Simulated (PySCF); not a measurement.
# `Cc1cn(C(C)C)nn1`: 4 charge schemes on one density

C6H11N3.
Cartesian coordinates in Å at the GFN2-xTB level; atoms count from 1:
```
atom  x, y, z in Å
C1     3.419   -0.149   -0.061
C2     2.028   -0.117   -0.580
C3     0.830   -0.021    0.099
N4    -0.112   -0.021   -0.872
C5    -1.548    0.058   -0.748
C6    -1.946    1.368   -0.071
C7    -2.083   -1.158    0.006
N8     0.471   -0.111   -2.059
N9     1.739   -0.169   -1.898
H10    3.766    0.861    0.157
H11    4.073   -0.581   -0.814
H12    3.475   -0.737    0.853
H13    0.601    0.041    1.141
H14   -1.922    0.045   -1.778
H15   -1.567    1.405    0.947
H16   -3.029    1.453   -0.040
H17   -1.547    2.216   -0.623
H18   -1.710   -1.173    1.028
H19   -3.169   -1.126    0.034
H20   -1.774   -2.075   -0.491
```

Density: PBE0/pcSseg-1 (PySCF); schemes: Mulliken, IAO, Hirshfeld and ESP-fitted. Isolated species at its GFN2-xTB geometry (one conformer only).

Q: Tabulate the Mulliken, IAO, Hirshfeld and ESP-fitted charges.

A: In e; atoms taken as equivalent share a row and are averaged (×n: the atom named and its like, n in all):

```
       atom                          environment  Mulliken     IAO  Hirshfeld  ESP-fitted
         C1                 benzylic-type carbon    -0.143  -0.435     -0.118      -0.613
         C2          substituted aromatic carbon    -0.080  +0.054     +0.014      +0.606
         C3  aromatic CH next to a ring nitrogen    +0.132  -0.164     -0.038      -0.673
         N4                pyrrole-type nitrogen    -0.417  +0.037     +0.046      +0.512
         C5         sp3 carbon bound to nitrogen    -0.100   0.000     +0.037      +0.387
      C6/C7                        methyl carbon    -0.212  -0.425     -0.118      -0.469
         N8               pyridine-type nitrogen    -0.028  -0.123     -0.087      -0.373
         N9               pyridine-type nitrogen    -0.277  -0.210     -0.152      -0.351
H10/H11/H12                      methyl hydrogen    +0.129  +0.158     +0.049      +0.164
        H13                    aromatic hydrogen    +0.090  +0.166     +0.062      +0.262
        H14                     methine hydrogen    +0.132  +0.166     +0.052      -0.026
   H15 (×6)                      methyl hydrogen    +0.121  +0.147     +0.046      +0.119
```

Mean size of the charges over all atoms: ESP-fitted 0.297 e, IAO 0.178 e, Mulliken 0.147 e, Hirshfeld 0.063 e. Each set sums to the total charge, 0, to within 0.001 e. The Mulliken scheme counts on each atom the diagonal of the density matrix times the overlap matrix over that atom's basis functions.

Some averages cover members that differ in this geometry: C6/C7, ESP-fitted -0.494 to -0.444; H15 (×6), ESP-fitted +0.102 to +0.142; H15 (×6), Mulliken +0.107 to +0.135 e.

Lowest charge. The schemes don't all agree: Mulliken N4 (-0.417); IAO C1 (-0.435); Hirshfeld N9 (-0.152); ESP-fitted C3 (-0.673).

Highest charge. The schemes don't all agree: Mulliken C3 and H14 (+0.132); IAO H13 and H14 (+0.166); Hirshfeld H13 (+0.062); ESP-fitted C2 (+0.606).

Q: Sum the charges by element.

A: 
| element | atoms | Mulliken | IAO | Hirshfeld | ESP-fitted |
| --- | --- | --- | --- | --- | --- |
| C | 6 | -0.616 | -1.395 | -0.341 | -1.231 |
| N | 3 | -0.722 | -0.297 | -0.193 | -0.211 |
| H | 11 | +1.338 | +1.691 | +0.534 | +1.442 |

Q: How closely do the schemes follow one another over all atoms?

A: Correlation coefficient and root-mean-square difference: IAO with Hirshfeld 0.93, 0.147 e; Hirshfeld with ESP-fitted 0.80, 0.302 e; IAO with ESP-fitted 0.77, 0.236 e; Mulliken with IAO 0.66, 0.162 e; Mulliken with Hirshfeld 0.61, 0.136 e; Mulliken with ESP-fitted 0.15, 0.371 e.

Q: How many electrons does the ESP-fitted scheme count on N9?

A: Z − q = 7 − (-0.351) = 7.351.

Timing: the PBE0/pcSseg-1 NMR shielding run behind this (20 atoms in its input) took 1.7 min of wall time on one thread (processor not recorded).
